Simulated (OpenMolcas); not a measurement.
Ag2+: ligand-field states by method

Ag2+ with 6 ligands (hydrogen cyanide (N-bound)) in tetragonal octahedral coordination (D4h) at 2.42 Å, the axial distance 2.372 Å. Ligand basis ANO-RCC-VDZP.

```yaml
Program: OpenMolcas
Basis: ANO-RCC-VTZP [7s6p4d2f1g]
Scalar_Hamiltonian: DKH2, point nucleus
Active_space: 9 electrons in 5 orbitals (4d)
State_averaging: 2S+1 = 2 even, 5 roots
Spin-orbit_coupling: RASSI with atomic mean-field integrals over the reference wave functions
```

I. CASSCF
II. SS-CASPT2, IPEA 0.25 Eh, imaginary shift 0.1 Eh (closed shells correlated: 4s 4p and the ligand valence shells)

Spin-free states (labels of D4, the rotations of D4h) in cm-1, each column counted from its own energy of the first state listed:

```csv
State,Degeneracy,I,II
2A1,1,0,0
2B1,1,886,1070
2E,2,8135,10640
2B2,1,8206,10820
```

From I to II, I's first state of the same spin (2B1) moves from 886 to 1070 cm-1, by about +180 cm-1.

χT at 300 K: I 0.67, II 0.61 cm3 K/mol.

Over all roots computed the reference weight is 0.56 to 0.57 in II; a low but even weight reflects the number of correlated electrons. Ligand-to-metal charge-transfer states are missing. No π* orbital is active, which lowers the field, and the bond length is a model value, so 10Dq can be off either way by tens of per cent, and charge-transfer states below the high d-d states are missing. With metal d orbitals alone the field can be off either way by tens of per cent (holds for I). With one d shell and no ligand orbital active, 10Dq can be off by a tenth or more (holds for II). Free-ion shares, where given, are those of the reference states; single-state CASPT2 does not remix them (holds for II). The distance lies 4 % over the 2.32 Å that this model takes as the normal distance (a Shannon-type radius plus a fixed donor radius); by an R⁻⁵ law this alone changes a d-shell field by about -19 %. No measured value stands beside these numbers; the geometry was imposed, not optimised, and the real ion may take another.

Of two timed runs behind this (inputs of 19 atoms), the shorter needed 59 s of wall time and the longer 1.8 min, on one thread of Arm Neoverse V1. Launch command: `OMP_NUM_THREADS=1 MOLCAS_MEM=2457 MOLCAS_PROJECT=a pymolcas a.inp > a.log`. The hosts were shared, so the times are rough.
